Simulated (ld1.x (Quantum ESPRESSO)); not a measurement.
## LDA (PZ) RRKJ dataset for Ga (Z = 31), scalar-relativistic all-electron reference.

```
Element                 : Ga
Generator               : ld1.x (Quantum ESPRESSO) 7.5
Type                    : norm-conserving RRKJ (Kleinman–Bylander form)
Functional              : LDA (PZ)
Relativity              : scalar-relativistic
Frozen core             : [Ar] 3d10
Valence charge          : 3
Reference configuration : 4s2 4p0.75 (charge +0.25)
Partial waves           : 4s (bound): rc 1.65 bohr; 4p (bound): rc 1.85 bohr; 4d channel at 0.05 Ry: rc 1.90 bohr
Local potential         : all-electron potential smoothed inside 1.25 bohr (lloc = -1)
Core correction         : none
```

All-electron outer shells of the reference configuration (LDA (PZ), scalar-relativistic, ld1.x):

```json
{"shell": "3d", "level (eV)": "-21.25", "outermost node (bohr)": "–", "outermost maximum (bohr)": "0.53"}
{"shell": "4s", "level (eV)": "-10.88", "outermost node (bohr)": "0.81", "outermost maximum (bohr)": "1.87"}
{"shell": "4p", "level (eV)": "-4.22", "outermost node (bohr)": "0.87", "outermost maximum (bohr)": "2.47"}
```

Q: Does this generation succeed?

A: No. ld1.x (Quantum ESPRESSO) 7.5 stopped with "compute_phi: phi has nodes before r_c": the RRKJ expansion in Bessel functions gave a pseudo-wave with a node inside its radius. Before that it printed "This function has    1 nodes for 0 < r <    1.634".

Run time: the calculation behind this lasted 0.11 s of wall time on one thread (processor not recorded).
